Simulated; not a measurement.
Results of a calculation; reference values are marked as such.
Species: the xenon ion Xe4+. Configuration: [Kr] 4d10 5s2 5p2 (the NIST ground configuration). Code: a radial shooting solver on a logarithmic mesh with Libxc functionals. Model: scalar-relativistic Kohn-Sham, PBEsol, spin-unpolarised, spherical densities, point nucleus.

Radial electron density D(r) = 4 pi r^2 rho(r):

| r (bohr) | D(r) (e/bohr) |
|---|---|
| 0.001432 | 3.874 |
| 0.001654 | 4.927 |
| 0.00191 | 6.244 |
| 0.002206 | 7.879 |
| 0.002548 | 9.893 |
| 0.002942 | 12.35 |
| 0.003398 | 15.32 |
| 0.003924 | 18.85 |
| 0.004532 | 23.00 |
| 0.005234 | 27.78 |
| 0.006044 | 33.16 |
| 0.006981 | 39.05 |
| 0.008062 | 45.30 |
| 0.00931 | 51.63 |
| 0.01075 | 57.69 |
| 0.01242 | 63.03 |
| 0.01434 | 67.18 |
| 0.01656 | 69.70 |
| 0.01913 | 70.34 |
| 0.02209 | 69.13 |
| 0.02551 | 66.56 |
| 0.02946 | 63.59 |
| 0.03403 | 61.54 |
| 0.0393 | 61.78 |
| 0.04538 | 65.25 |
| 0.05241 | 71.87 |
| 0.06053 | 80.21 |
| 0.0699 | 87.67 |
| 0.08073 | 91.28 |
| 0.09324 | 89.17 |
| 0.1077 | 81.86 |
| 0.1244 | 72.64 |
| 0.1436 | 66.19 |
| 0.1659 | 65.82 |
| 0.1915 | 70.85 |
| 0.2212 | 76.29 |
| 0.2555 | 75.76 |
| 0.295 | 66.14 |
| 0.3407 | 50.21 |
| 0.3935 | 34.97 |
| 0.4545 | 26.58 |
| 0.5249 | 25.94 |
| 0.6061 | 28.75 |
| 0.7 | 29.63 |
| 0.8085 | 26.19 |
| 0.9337 | 19.80 |
| 1.078 | 13.32 |
| 1.245 | 8.614 |
| 1.438 | 5.870 |
| 1.661 | 4.279 |
| 1.918 | 3.068 |
| 2.215 | 1.959 |
| 2.558 | 1.043 |
| 2.955 | 0.4462 |
| 3.412 | 0.1499 |
| 3.941 | 0.03824 |
| 4.551 | 0.007089 |
| 5.256 | 0.0009141 |

D(r) has 4 maxima, at r = 0.0187, 0.0827, 0.236, 0.673 bohr, and minima at 0.0363, 0.156, 0.492 bohr, inside which lie 1.98, 11.18, 28.94 electrons.

The calculation behind this needed 0.13 s of wall time on one thread of Arm Neoverse V2. The host was shared with other jobs.
